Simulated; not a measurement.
Values are calculated unless marked as measured or tabulated.
Problem. Ionisation of neutral mendelevium, [Rn] 5f13 7s2, to [Rn] 5f13 7s1 as the strength of local exchange is varied. Level of theory: scalar-relativistic Kohn-Sham, Slater X-alpha exchange (alpha = 2/3 is LDA exchange), no correlation, spin-polarised, spherical densities, finite nucleus; open shells are filled with parallel spins first (spin-orbit coupling, left out, can overturn this in heavy ions); Fermi nuclear charge, rms radius 5.89 fm (estimated from 0.836 A^(1/3) + 0.57 fm) (a radial shooting solver on a logarithmic mesh with Libxc functionals).

alpha  E(Md) (hartree)  exchange (hartree)  IE (eV)  -e of the level emptied (eV)  <r> of it (bohr)
0.558      -35492.8415           -444.9780    5.279                    2.899 (7s)             4.003
0.656      -35571.8586           -524.3855    5.718                    3.345 (7s)             3.890
0.667      -35580.7397           -533.3218    5.769                    3.397 (7s)             3.877
0.676      -35588.0079           -540.6368    5.811                    3.440 (7s)             3.867
0.696      -35604.1650           -556.9034    5.904                    3.536 (7s)             3.845
0.888      -35759.6742           -713.8476    6.849                    4.521 (7s)             3.644
1.009      -35858.0491           -813.4831    7.484                    5.196 (7s)             3.530
x          -35818.1768           -773.0671    7.223                    4.918 (7s)             3.575

Which alpha was used in the last row?

Solution. alpha = 0.96. NIST Atomic Spectra Database: 6.6 +/- 0.07 eV (semi-empirical). The Delta-SCF value meets it near alpha = 0.83. Open shells are spherical and high-spin; term and fine-structure splittings are not resolved. Spin-orbit splitting is averaged out at the scalar-relativistic level.

Cost: 16 timed runs behind this took 0.41 to 0.51 s of wall time each (median 0.44 s), on one thread (processor not recorded).
